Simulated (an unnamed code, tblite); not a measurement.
Cost and result up the ladder for Si4C6 (10 atoms). Total charge 0; singlet. Geometry: PBE-D4/def2-SVP.

```xyz
10

Si   -2.3842   -0.8702   -1.9918
Si    2.3010   -0.6092   -2.1918
Si    1.8972    0.1102   -0.0128
Si    0.6271    1.1665    3.2012
C     1.0247    0.6040    1.5450
C    -1.3251    0.2154    0.8226
C    -0.7057   -0.5422   -1.4004
C    -1.7073   -0.2344   -0.3627
C     0.7030   -0.4214   -1.3239
C    -0.4308    0.5813    1.7146
```

The unnamed code on 4 threads of Arm Neoverse V2 on a shared host. Times are rough, summed over both states, and most runs start from the orbitals of an earlier one. No level here is sound enough to serve as a yardstick. The other state is a doublet.

The xTB rows come from tblite. LC-ωPBE has ω = 0.4 bohr⁻¹. Correlated methods freeze 26 core orbitals. The rows differ in basis, and correlated rows in double-zeta sets carry the largest basis error. The structure comes from a short search, and lower isomers may exist.

Run but left out: HF/def2-SVP (singlet: restricted singlet, unstable towards broken spin symmetry); MP2/def2-SVP (charge +1 doublet: ⟨S²⟩ 1.19, where a pure state has 0.75).

Correlated methods converge slowly with the basis, most of all in double-zeta sets.

Raw xTB energies of ions are shifted by several eV.

```tsv
level	functions	wall time	vertical IE (eV)	remarks
GFN1-xTB	60	–	10.67	–
GFN2-xTB	60	–	9.25	–
PBE-D4/def2-TZVP	334	28 s	7.24	–
LC-ωPBE/def2-TZVP	334	41 s	7.28	restricted SCF unstable in HF (singlet), spin-contaminated (⟨S²⟩ 0.84) (+1 doublet)
PBE0-D4/def2-TZVP (with forces)	334	50 s	7.23	restricted SCF unstable in HF (singlet)
CCSD(T)/def2-SVP	156	2.2 min	7.06	large T1 (0.031) (singlet), restricted SCF unstable (singlet), spin-contaminated (⟨S²⟩ 1.19) (+1 doublet)
```
